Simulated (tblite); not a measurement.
Species: C₄H₁₂FPSi₂.
SMILES with atom numbers: `[CH3:1][C@@H:2]1[CH2:3][Si@@H:4]([CH3:5])[PH:6][Si@@H:7]1[F:8]` (hydrogens: H9, H10, H11 on C1; H12 on C2; H13, H14 on C3; H15 on Si4; H16, H17, H18 on C5; H19 on P6; H20 on Si7)

Structure used (GFN2-xTB), in Å, numbered top down from 1:
```xyz
20
C4H12FPSi2 angstrom
C     -2.217   -0.285    0.832
C     -1.466    0.307   -0.358
C     -0.407   -0.671   -0.867
Si     1.089   -0.765    0.333
C      2.704   -1.087   -0.619
P      1.102    1.221    1.408
Si    -0.610    1.936    0.173
F     -1.642    2.779    1.088
H     -1.536   -0.449    1.667
H     -3.006    0.387    1.162
H     -2.668   -1.241    0.568
H     -2.192    0.495   -1.156
H     -0.851   -1.657   -1.010
H     -0.060   -0.340   -1.850
H      0.900   -1.813    1.351
H      2.877   -0.342   -1.390
H      2.686   -2.062   -1.094
H      3.551   -1.065    0.059
H      2.081    1.813    0.631
H     -0.342    2.850   -0.932
```

Computed with GFN2-xTB (tblite): harmonic, unscaled wavenumbers at the GFN2-xTB geometry, gas phase. The method is semi-empirical: single wavenumbers can be off by several per cent or more. Modes of hydrogen on phosphorus and silicon can be 10 to 20 % off. One conformer, not necessarily the lowest.

Harmonic wavenumbers (cm⁻¹): 34.9, 99.9, 114.8, 131.4, 146.1, 168.6, 183.8, 219.5, 242.2, 309.5, 341.7, 439.6, 474.2, 481.0, 560.5, 589.2, 614.6, 652.0, 660.5, 677.0, 709.7, 721.7, 755.0, 792.0, 807.2, 821.4, 827.4, 951.7, 1010.1, 1034.6, 1103.0, 1154.9, 1214.9, 1278.3, 1304.4, 1363.1, 1418.7, 1474.4, 1479.1, 1485.3, 1500.3, 1505.0, 2168.2, 2277.9, 2318.2, 2923.8, 2954.3, 2976.3, 3000.1, 3008.1, 3033.3, 3036.7, 3052.4, 3053.2.

A = 1787, B = 910.9, C = 719.8 MHz; mass 166.020 u (most abundant isotopes); point group C1, symmetry number 1.

Q: Zero-point energy?

A: Half the sum of the wavenumbers: 32828 cm⁻¹ = 93.86 kcal/mol.

Q: What is S at 273.15 K and 1 bar for an ideal gas of classical rigid rotors and harmonic oscillators?

A: Translation 40.82, rotation 29.74, vibration 32.64: S = 103.2 cal/(mol K).

Q: And Cp and H(273.15 K) − H(0)?

A: Cp = 42.86 cal/(mol K), of which vibrations give 34.91 (their classical limit is 54 R = 107.3); H(273.15 K) − H(0) = 6.99 kcal/mol without the zero-point energy, 4.82 from vibrations.

Q: What must be added to the electronic energy to get the Gibbs energy at 273.15 K and 1 bar?

A: ZPE + [H(273.15 K) − H(0)] − T·S = 93.86 + 6.99 − 28.19 = 72.66 kcal/mol.

Q: Blend soft modes into free rotors: weight 1/[1 + (100 cm⁻¹/ν̃)⁴] for the oscillator and the rest for a rotor with moment μB/(μ + B), μ = h/(8π²ν), B = 10⁻⁴⁴ kg m². What vibrational entropy results?

A: 30.66 cal/(mol K) in place of 32.64, which changes −T·S at 273.15 K by +0.54 kcal/mol.

Q: Which modes carry the vibrational entropy at 273.15 K?

A: 34.9 cm⁻¹: 5.36; 99.9 cm⁻¹: 3.29; 114.8 cm⁻¹: 3.02; 131.4 cm⁻¹: 2.76; 146.1 cm⁻¹: 2.56; 168.6 cm⁻¹: 2.29 cal/(mol K); the other 48 give 13.38 together.

Hindered rotation and anharmonicity are outside this model. Other conformers, if any are populated, would add a mixing term that is left out. The structure is chiral; the term R ln 2 for an equal mix with its mirror image is left out.

Time and hardware: the GFN2-xTB harmonic vibrations run behind this (20 atoms in its input) took 2.4 s of wall time on one thread of Intel Xeon at 2.5 GHz. The host was shared with other jobs.
